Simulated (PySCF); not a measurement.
Ionisation energy of Md⁷⁷⁺ by level of theory

Md⁷⁷⁺ [Ar] 3d6 (5D) → Md⁷⁸⁺ [Ar] 3d5 (6S), as a difference of total energies. All numbers are calculated (PySCF 2.14, scalar relativity by spin-free X2C-1e, in an uncontracted even-tempered set (16 s from 27 bohr⁻², ratio 2.5; 13 p from 36 bohr⁻², ratio 2.5; 7 d from 36 bohr⁻², ratio 2.5; 4 f from 130 bohr⁻², ratio 2.7; 3 g from 200 bohr⁻², ratio 2.7)). Correlated levels: outer shells: [Ne] frozen; virtual orbitals above 40 to 60 times the deepest correlated orbital energy dropped. The calculations carry no spin-orbit coupling.

| method | ionisation energy (eV) |
| --- | --- |
| UHF | 10320.4 |
| LDA | 10321.0 |
| PBE | 10323.8 |
| PBE0 | 10323.6 |
| r2SCAN | 10324.4 |
| BLYP | 10324.5 |
| M06-2X | 10324.7 |
| MP2 (outer shells) | 10321.8 |
| SCS-MP2 (outer shells) | 10322.0 |

Spin-orbit coupling is strong in these open shells (close to jj coupling). The scalar numbers leave it out and a first-order estimate fails, so it can dominate the gap to the real levels.

Breit and QED terms and the two-electron picture change are absent.

For comparison: 10220 ± 120 eV (theoretical estimate listed by NIST; NIST Atomic Spectra Database, ionization energies).
